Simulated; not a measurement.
Tm0.5+, configuration [Xe] 4f13 6s1.5 (fractional occupations, a model configuration). Method: scalar-relativistic Kohn-Sham, PBE, spin-unpolarised, spherical densities, finite nucleus; Fermi nuclear charge, rms radius 5.2256 fm; computed with a radial shooting solver on a logarithmic mesh with Libxc functionals.

Normalised radial functions P(r) = r R(r), r in bohr:

```
   r/bohr * 4d (the largest magnitude, 1.47, reaches the edge; | marks zero)
 0.002151                             *
 0.002504                             *
 0.002938                             *
 0.003421                             *
 0.003982                             *
 0.004673                             *
 0.005441                             *
 0.006334                             *
 0.007433                             *
 0.008653                             *
  0.01007                             *
  0.01173                             *
  0.01376                             *
  0.01602                             *
  0.01865                             |*
  0.02189                             |*
  0.02548                             |*
  0.02966                             | *
  0.03481                             |  *
  0.04052                             |   *
  0.04718                             |    *
  0.05492                             |     *
  0.06445                             |       *
  0.07503                             |         *
  0.08735                             |            *
   0.1025                             |             *
   0.1193                             |              *
   0.1389                             |              *
    0.163                             |            *
   0.1898                             |         *
   0.2209                             |   *
   0.2572                          *  |
   0.3018                 *           |
   0.3514          *                  |
   0.4091     *                       |
     0.48  *                          |
   0.5588   *                         |
   0.6506      *                      |
   0.7635           *                 |
   0.8888                *            |
    1.035                    *        |
    1.205                        *    |
    1.414                          *  |
    1.646                            *|
    1.916                             *
    2.248                             *
    2.617                             *
    3.047                             *
    3.576                             *
    4.163                             *
    4.846                             *
    5.641                             *
     6.62                             *
    7.707                             *
    8.972                             *
    10.53                             *
    12.26                             *
```

4d: eigenvalue -174.77 eV, 1 radial node at r = 0.240 bohr, <r> = 0.572 bohr, 90 % of the charge inside 0.860 bohr.

Time and hardware: the calculation behind this took 0.18 s of wall time on one thread (processor not recorded).
